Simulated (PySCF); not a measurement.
Compound: dimethylphenylphosphine, C₈H₁₁P.
Z-matrix (Å and degrees, PBE0-D3(BJ)/def2-SVP geometry), rows numbered from 1:
```
C 
P   1  1.8542
C   2  1.8446  1   99.43
C   2  1.8408  1   99.25  3  -104.23
C   4  1.4039  2  117.10  1   -75.74
C   5  1.3915  4  121.02  2  -179.21
C   6  1.3955  5  120.08  4     1.18
C   7  1.3925  6  119.52  5    -0.18
C   8  1.3956  7  120.35  6    -0.58
H   1  1.1014  2  112.31  3    49.20
H   1  1.0999  2  109.28  3   169.99
H   1  1.1009  2  109.19  3   -72.31
H   3  1.1002  2  110.06  1  -171.93
H   3  1.1019  2  113.36  1   -49.16
H   3  1.1005  2  107.93  1    71.12
H   5  1.0948  4  119.50  2     0.36
H   6  1.0929  5  119.82  4  -179.55
H   7  1.0926  6  120.24  5   179.39
H   8  1.0930  7  120.05  6   179.63
H   9  1.0919  4  120.35  2    -1.81
```

The closed-shell ground state was solved at several levels (PySCF, density fitting, gas phase, non-relativistic).

```csv
level,basis functions,HOMO (eV),LUMO (eV),gap (eV),dipole (D)
PBE0/pcSseg-1,215,-6.30,-0.46,5.84,1.27
HF/pcSseg-1,215,-8.47,3.10,11.57,1.30
```

Estimate the row for wB97X-D/def2-SVPD, a basis of 272 functions; the other rows only guide the guess.

HOMO -8.04 eV, LUMO 1.21 eV, gap 9.25 eV, dipole 1.31 D.

Over all these levels, which gives the widest orbital gap and which the narrowest?

HF/pcSseg-1 (Hartree–Fock, all exact exchange) has the widest, 11.57 eV, and PBE0/pcSseg-1 (global hybrid, 25 % exact exchange) the narrowest, 5.84 eV. The two share the basis. From the narrowest to the widest the HOMO moves by -2.17 eV and the LUMO by +3.56 eV. The HOMO need not be the same orbital at Hartree–Fock and at DFT levels.

How far do the dipole and the HOMO energy spread over the levels?

The dipole runs from 1.27 to 1.31 D (mean 1.29 D) and the HOMO from -8.47 to -6.30 eV.

One conformer stands for the species.

Wall-clock times with 20 atoms in the input: HF/pcSseg-1 NMR shielding, 19 s; PBE0/pcSseg-1 NMR shielding, 43 s; TDDFT wB97X-D/def2-SVPD, 4.4 min. They ran on one thread of Arm Neoverse V1. This isn't a like-for-like benchmark. The hosts were shared with other jobs, which can slow a run.
